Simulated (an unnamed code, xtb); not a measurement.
One start relaxed at several levels (xtb for GFN2-xTB, else the unnamed code in def2-TZVP with def2 ECPs; the unnamed code runs restricted): WF2Cl4, start shape: octahedral, trans Cl/Cl, Cl/F, Cl/F.

```xyz
7

W      0.0622    -0.0564     0.0257
Cl     0.8507     1.6149     1.7849
Cl    -0.7262    -1.7277    -1.7335
Cl    -0.0724     1.8206    -1.6972
Cl    -2.3605     0.3832     0.6939
F      0.1739    -1.6134     1.4549
F      2.0721    -0.4210    -0.5287
```
Charge 0, spin multiplicity 1.

Bonds are judged by distance (1.2 times the sum of covalent radii, 1.32 for bridging hydrogen, 1.5 where pieces are held stiffly; atoms across a flat four-ring of two O, N, S or halogen bridges, and doubly bridged s-block atoms, are not joined).

| level | first stationary point | lowering from it (kcal/mol) | final structure | point group | Cl–W bonds (Å) | F–W bonds (Å) | lowest mode (cm⁻¹) | rough cost (core-s, shared machine) |
|---|---|---|---|---|---|---|---|---|
| GFN2-xTB | minimum | 0.0 | same bonds, octahedral, trans Cl/Cl, Cl/F, Cl/F | C2v | 2.222 to 2.287 | 1.870 | 80 | - |
| PBE | minimum | 0.0 | same bonds, octahedral, trans Cl/Cl, Cl/F, Cl/F | C2v | 2.293 to 2.304 | 1.878 | 95 | 100 |
| PBE0 | minimum | 0.0 | same bonds, octahedral, trans Cl/Cl, Cl/F, Cl/F | C2v | 2.270 to 2.281 | 1.852 | 94 | 400 |

Spin–orbit coupling is left out, which matters for heavy atoms.
GFN2-xTB: Another start of this set ends 6.28 kcal/mol lower at this level (octahedral, trans Cl/Cl, Cl/Cl, F/F; that end against this one: Cl–W 2.28 against 2.22/2.29 Å; F–W 1.83 against 1.87 Å; sorted bond angles differing by up to 96°; D4h).
PBE: Another start of this set ends 1.12 kcal/mol lower at this level (octahedral, trans Cl/Cl, Cl/Cl, F/F; that end against this one: sorted bond angles differing by up to 92°; D4h).
PBE0: Another start of this set ends 1.30 kcal/mol lower at this level (octahedral, trans Cl/Cl, Cl/Cl, F/F; that end against this one: sorted bond angles differing by up to 93°; D4h).
